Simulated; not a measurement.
The gradient vanishes at this geometry of GeHCl3.

```xyz
5

Ge     0.0000    -0.1045     0.0000
Cl     2.2327    -0.1531     0.0000
Cl     0.0000     2.0725     0.0000
Cl    -2.2327    -0.1531     0.0000
H      0.0000    -1.6618     0.0000
```
Charge 0, spin multiplicity 1.

**Question.** A frequency calculation with PBE/def2-TZVP, restricted follows. What does it show?

**Answer.** First-order saddle, 311i cm⁻¹. Modes (cm⁻¹): 311i, 184, 206, 273, 297, 373, 388, 901, 1987. The lowest imaginary mode moves mainly H5. Stepping along it and relaxing lowers the energy by 47.3 kcal/mol: the bonds are kept, in a shape that is tetrahedral (that point against this one: Cl–Ge 2.15 against 2.18/2.23 Å; sorted bond angles differing by up to 70°), and the point group is then C3v (minimum).
